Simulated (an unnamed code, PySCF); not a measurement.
Lewis adduct: BFH2 (SMILES BF) (first 4 atoms) with H2O (SMILES O); geometry from B3LYP-D3(BJ)/def2-TZVP, rigid monomers moved along the line of their centres of mass till B1···O5 is 2.03 Å.
(charge 0, multiplicity 1):
```xyz
7

B     -0.32078     0.54307     1.32238
F     -0.58586    -0.69213     0.77600
H      0.71386     1.04777     0.98143
H     -1.28113     1.23265     1.53136
O      0.17341     0.13658     3.25204
H      0.91819    -0.48084     3.22596
H     -0.57455    -0.34131     3.63773
```

Quantity: the interaction energy.

Monomers are frozen at their geometry in the pair; levels with a basis set take the counterpoise correction.

Correlated levels freeze the cores. CBS: X⁻³ extrapolation of the correlation energy, Hartree–Fock from the larger set.

Codes used: unnamed code (Gaussian basis) for Hartree–Fock, density functionals and correlated methods; PySCF for the dispersion terms. Values without a source in brackets are computed.

Costs are ratios of core time to PBE/def2-TZVPPD (roughly 4 s), for whole runs (searches for the state included, and forces where a run took them) on one shared machine, so rough; each difference counts from -625.8 meV (CCSD(T)/CBS(aug-cc-pVDZ, aug-cc-pVTZ), a level with limits of its own).

A star marks coupled-cluster runs past 200 virtual orbitals, where the program's memory plan changes under this machine's limit, so their costs aren't comparable with smaller runs.

| level | basis functions | cost |
|---|---|---|
| PBE/def2-TZVPPD | 185 | ×1 |
| PBE-D3(BJ)/def2-TZVPPD | 185 | ×1 |
| PBE0/def2-TZVPPD | 185 | ×1 |
| PBE0-D3(BJ)/def2-TZVPPD | 185 | ×1 |
| B3LYP/def2-TZVPPD | 185 | ×1 |
| B3LYP-D3(BJ)/def2-TZVPPD | 185 | ×1 |
| r2SCAN/def2-TZVPPD | 185 | ×2 |
| r2SCAN-D3(BJ)/def2-TZVPPD | 185 | ×2 |
| wB97X-V/def2-TZVPPD | 185 | ×3 |
| wB97M-V/def2-TZVPPD | 185 | ×4 |
| CCSD(T)/aug-cc-pVDZ | 105 | ×4 |
| CCSD(T)/aug-cc-pVTZ | 230 | ×300* |

### Question
Which is the cheapest listed level whose difference stays within 10.8 meV?

### Answer
B3LYP-D3(BJ)/def2-TZVPPD (3.6 meV, cost ×1).

### Question
With a budget of 10 times the cost of PBE/def2-TZVPPD, which level comes closest?

### Answer
B3LYP-D3(BJ)/def2-TZVPPD, at 3.6 meV; next is PBE/def2-TZVPPD at -14.1 meV.

Each difference (meV): PBE/def2-TZVPPD -14.1; PBE-D3(BJ)/def2-TZVPPD -50.7; PBE0/def2-TZVPPD -34.5; PBE0-D3(BJ)/def2-TZVPPD -65.5; B3LYP/def2-TZVPPD 64.3; B3LYP-D3(BJ)/def2-TZVPPD 3.6; r2SCAN/def2-TZVPPD -82.6; r2SCAN-D3(BJ)/def2-TZVPPD -92.8; wB97X-V/def2-TZVPPD -22.4; wB97M-V/def2-TZVPPD -37.5; CCSD(T)/aug-cc-pVDZ 79.0; CCSD(T)/aug-cc-pVTZ 19.0.

The unnamed code is a program for electronic structure.
